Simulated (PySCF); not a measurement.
# Structure from 2D NMR

Compound of formula C8H14OSi. Correlations simulated from computed shifts and the bond graph:

HSQC (one-bond C–H):
```
  δH     δC
3.93   74.4
3.42   67.1
2.06  103.9
1.84   28.3
1.82   28.3
1.26   18.1
0.40   -0.1
```

COSY cross peaks (H two or three bonds apart, from the bond graph; peaks can be absent where the dihedral angle is near 90°):
```
  δH    δH
3.93  1.84
3.93  1.82
3.42  1.26
1.84  1.82
```

HMBC (two and three bonds, from the bond graph):
```
  δH                      δC
3.93              67.1, 28.3
3.42              74.4, 18.1
2.06                    91.6
1.84  91.6, 74.4, 28.3, -0.1
1.82  91.6, 74.4, 28.3, -0.1
1.26                    67.1
0.40              91.6, 28.3
```

Carbons without hydrogens: δ 91.6.

Relativity neglected, in vacuum, one computed conformer, one averaged value for each set of equivalent atoms. Shieldings: GIAO PBE0/pcSseg-1; GFN2-xTB geometry; PySCF 2.14.0 with density-fitted response routines.

Shifts are taken against calculated references (same method and geometry level): $^{1}$H (σref 31.72) and $^{13}$C (σref 186.93) against TMS.

Exchangeable hydrogens are left out of these lists.

Q: Which molecule is this?

A: `C#C[Si@]1(C)C[C@H](OCC)C1`.

Structure with atom numbers: `[CH:1]#[C:2][Si@:3]1([CH3:4])[CH2:5][C@H:6]([O:7][CH2:8][CH3:9])[CH2:10]1`. Each H is labelled by its parent atom. Ha(C5), Ha(C10) are cis to O7 on the ring; Hb(C5), Hb(C10) are trans to O7 on the ring.

δC 103.9 is C1, a terminal alkyne carbon (δH 2.06). δC 91.6 is C2, an alkyne carbon. δC 74.4 is C6, an sp3 CH bonded to O (δH 3.93). δC 67.1 is C8, an sp3 CH2 bonded to O (δH 3.42). δC 28.3 is C5/C10, an sp3 CH2 bonded to Si (δH 1.84, 1.82). δC 18.1 is C9, a methyl carbon (δH 1.26). δC -0.1 is C4, a methyl carbon bonded to Si (δH 0.40). HMBC from δH 2.06 reaches the proton-free carbon C2. HMBC from δH 1.84 reaches the proton-free carbon C2. HMBC from δH 1.82 reaches the proton-free carbon C2. HMBC from δH 0.40 reaches the proton-free carbon C2. COSY links 3.93–1.84, 3.93–1.82, 3.42–1.26, 1.84–1.82.

The shifts were computed for this structure.

Shifts are as computed. Against solution values, carbons near 30 ppm lie about +3 ppm off and those near 130 ppm about +5 ppm. Of 1211 compounds with measured shifts, 218 miss one by over three times the rms of a fit or turn the order of signals round; such compounds aren't used in these exercises.

The PBE0/pcSseg-1 NMR shielding run behind this (24 atoms in its input) needed 4.1 min of wall time on one thread of Intel Xeon at 2.5 GHz, with a peak memory of 1.2 GiB. The host was shared with other jobs.
